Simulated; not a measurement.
Reactions of CH$_{3}$NSi, SMILES `N#C[SiH3]`.

Computed with an electronic-structure code on PBE0-D4/def2-TZVP structures; ΔE is electronic, products minus reactants. CCSD(T)/CBS is the MP2 limit (def2-TZVPP, def2-QZVPP) plus CCSD(T) − MP2 in def2-TZVPP, frozen cores. Small cases extrapolate CCSD(T) itself. DFT in def2-TZVPP. No spin–orbit coupling; open shells (•) take unrestricted orbitals. Spin–orbit coupling would lower the free atoms: a little for Cl. For Se outer-core shells are correlated without core-valence functions, so the limit isn't a true one: a few kJ/mol of doubt a bond, and 10 to 20 or more in all where bonds break to atoms. Scalar relativity is left out up to krypton. Each species was taken in one conformer, which may not be the lowest.

```
                                                         reaction  PBE-D4 (kcal/mol)  ωB97X-V (kcal/mol)  HF/CBS(def2) (kcal/mol)  CCSD(T)/CBS(def2) (kcal/mol)
                    `N#C[SiH3]` + `[SiH3]`• → `N#C[SiH2]`• + SiH₄               -1.4                -0.3                      0.2                           0.2
            `N#C[SiH3]` + `O=C[SeH]` → `O=C([SiH3])[SeH]` + `C#N`                9.8                12.0                     15.6                          10.7
                           `N#C[SiH3]` + HCl → `[SiH3]Cl` + `C#N`              -12.2               -13.0                    -14.0                         -13.3
`N#C[SiH3]` + `C[SiH2]B(F)S` → `FB(S)[SiH2][SiH3]` + acetonitrile                3.3                 7.1                      9.5                           8.9
  `N#C[SiH3]` + `O[Si](O)(Cl)Cl` → `O[Si](Cl)(Cl)O[SiH3]` + `C#N`              -12.8               -15.6                    -19.1                         -16.2
                      `N#C[SiH3]` + `OBCO` → `OCBO[SiH3]` + `C#N`               -5.1                -8.2                    -12.6                          -8.8
            `N#C[SiH3]` + `CN[SiH3]` → `CN([SiH3])[SiH3]` + `C#N`               -2.2                -3.1                     -1.6                          -4.0
                           `N#C[SiH3]` + Cl• → `N#C[SiH2]`• + HCl              -16.5                -9.3                     -0.6                         -10.2
                            `N#C[SiH3]` + `C=N` → `C=NC#N` + SiH₄               13.2                17.6                     19.4                          20.0
                  `N#C[SiH3]` + `N=CBO` → `N=C([SiH3])BO` + `C#N`               13.7                14.9                     16.9                          14.5
```

Largest T1 diagnostic: 0.027, for `N#C[SiH2]`•, so its coupled-cluster energy is less sure.

Extrapolated directly: `N#C[SiH3]` + HCl → `[SiH3]Cl` + `C#N`.

Wall times of runs on species here (2 to 13 atoms): PBE-D4/def2-TZVPP single point (22 runs), 0.25 to 6.5 s each on 2 to 4 threads, plus one NVIDIA H100 GPU for one of the runs; wB97X-V/def2-TZVPP single point (22 runs), 0.6 to 12 s each on 2 to 4 threads, plus one NVIDIA H100 GPU for one of the runs; PBE0-D4/def2-TZVP relaxation (22 runs), 0.65 to 68 s each on 2 to 4 threads, plus one NVIDIA H100 GPU for one of the runs; PBE0-D4/def2-TZVP vibrational analysis (19 runs), 1.5 s to 3 min each on 2 to 4 threads. They ran on various AMD EPYC, Arm Neoverse and Intel Xeon processors (where recorded). Some hosts and some GPUs were shared, so the times are rough. The program was a development build.
